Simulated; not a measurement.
Species: Ds. Configuration: [Rn] 5f14 6d9 7s1 (a chosen configuration; the ground configuration is not known).

All-electron calculation, scalar-relativistic Kohn-Sham, LDA (Slater exchange, Perdew-Wang correlation), spin-polarised, spherical densities, point nucleus; open shells are filled with parallel spins first (spin-orbit coupling, left out, can overturn this in heavy ions). Program: a radial shooting solver on a logarithmic mesh with Libxc functionals.

Energy parts (hartree):
total: -44780.0044
kinetic: 59283.1767
electron-nucleus: -119453.2530
Hartree: 16029.9135
exchange-correlation: -639.8417

Orbitals (lengths in bohr, moments of r in powers of bohr; r(max) is where P^2 peaks):
orbital,occ.,eigenvalue (hartree),<r^4>,r(max)
1s up,1,-6765.403,6.844e-08,0.005471
1s down,1,-6765.402,6.844e-08,0.005471
2s up,1,-1365.152,8.449e-06,0.03533
2s down,1,-1365.151,8.449e-06,0.03533
2p up,3,-1031.767,0.00001011,0.03266
2p down,3,-1031.766,0.00001011,0.03266
3s up,1,-363.5486,0.0003014,0.1022
3s down,1,-363.5478,0.0003014,0.1022
3p up,3,-274.5686,0.0004427,0.1106
3p down,3,-274.5678,0.0004427,0.1106
3d up,5,-219.9160,0.0003553,0.09152
3d down,5,-219.9149,0.0003553,0.09152
4s up,1,-102.4946,0.005664,0.2266
4s down,1,-102.4933,0.005664,0.2266
4p up,3,-73.76021,0.009163,0.2533
4p down,3,-73.75891,0.009163,0.2533
4d up,5,-52.96791,0.01115,0.2560
4d down,5,-52.96646,0.01115,0.2560
4f up,7,-33.34782,0.01028,0.2159
4f down,7,-33.34645,0.01028,0.2159
5s up,1,-25.92860,0.08313,0.4526
5s down,1,-25.92605,0.08313,0.4526
5p up,3,-16.41654,0.1529,0.5186
5p down,3,-16.41393,0.1529,0.5186
5d up,5,-8.91616,0.2680,0.5716
5d down,5,-8.91311,0.2678,0.5716
5f up,7,-2.05013,0.7582,0.6401
5f down,7,-2.04478,0.7520,0.6400
6s up,1,-4.40841,1.553,0.9069
6s down,1,-4.39866,1.545,0.9066
6p up,3,-1.95352,4.259,1.109
6p down,3,-1.93565,4.209,1.108
6d up,5,-0.23054,38.79,1.498
6d down,4,-0.20139,40.86,1.491
7s up,1,-0.32163,95.53,2.207
7s down,0,-0.29062,103.5,2.211
7p up,0,-0.04152,1263,3.549
7p down,0,-0.02780,2026,3.755

The highest occupied level is 6d down at -5.480 eV. The configuration is held as typed, so some empty levels lie below it. Spin moment in Bohr magnetons: 2.

Cost: the calculation behind this took 0.58 s (wall time) on one thread (processor not recorded).
